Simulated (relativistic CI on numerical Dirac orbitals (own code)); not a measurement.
One change at a time: Fm²⁸⁺

Base calculation: Dirac-Coulomb-Breit CI, KLI orbitals optimised for each configuration, model QED, unscaled Slater integrals.

Configurations in the expansion (outside the closed core [Kr] 4d10 4f14): 5s2.5p6.5d4, 5s2.5p6.5d3.5f, 5s2.5p5.5d5, 5s2.5p6.5d3.6s, 5s2.5p6.5d3.5g, 5s.5p6.5d5, 5s2.5p6.5d3.6p, 5s2.5p6.5d2.5f.6s, 5s.5p6.5d4.5f, 5s2.5p6.5d2.6s.6p, 5s2.5p6.5d3.6d, 5s2.5p6.5d2.6s2, 5s2.5p6.5d.5f.6s2, 5s2.5p6.5d.5g.6s2, 5s2.5p6.5d.6s2.6p, 5p6.5d6, 5p5.5d7. Double excitations out of closed p, d and f shells are left out; levels of such configurations are missing from the list, as are those of other unlisted configurations, and high levels can miss mixing partners.

Variants: (1) P86 correlation estimate; (2) Breit term removed; (3) configuration mixing switched off. Shifts of the energy above 5s2.5p6.5d4 3P_0, in cm⁻¹, for the lowest level and the first level of each name with at least 55 % of one term (blank where a level changes its place among those of its configuration and J or its character, or is not in the variant):

```csv
Level,Base,Δ(1),Δ(2),Δ(3)
5s2.5p6.5d4 3P_0,0,0,0,0
5s2.5p6.5d4 5D_1,130268,0,+2482,-481
5s2.5p6.5d4 5D_0,280696,0,+4907,-1
5s2.5p6.5d4 3H_5,303119,+6,+5371,+207
5s2.5p6.5d4 3G_5,458656,+6,+7870,+604
5s2.5p6.5d4 1S_0,496154,+10,+7459,+3823
5s2.5p6.5d4 3P_1,510224,+12,+7447,+2368
5s2.5p6.5d4 1G_4,514969,+11,+7718,+1627
```

At this charge energies of transitions that change n are usually good to better than 1 %, and those within a shell (Δn = 0) to a few per cent. Terms inside the open d or f shell come out 10 to 20 % too wide with unscaled integrals.

Ionisation energy from the two ground configurations alone: base 836.867 eV; P86 correlation estimate 838.781 eV; Breit term removed 837.541 eV. The NIST ASD value (theoretical) is 837 eV.

LS names give the leading component of a level, which can be under half, so a name can repeat, a term be missing and a line seem to break the LS rules.

Time and hardware: 4 timed runs behind this took 2.9 to 3.6 s of wall time each, on one thread of Intel Xeon Platinum 8259CL (Skylake/Cascade Lake). The hosts were shared with other jobs, which can slow a run.
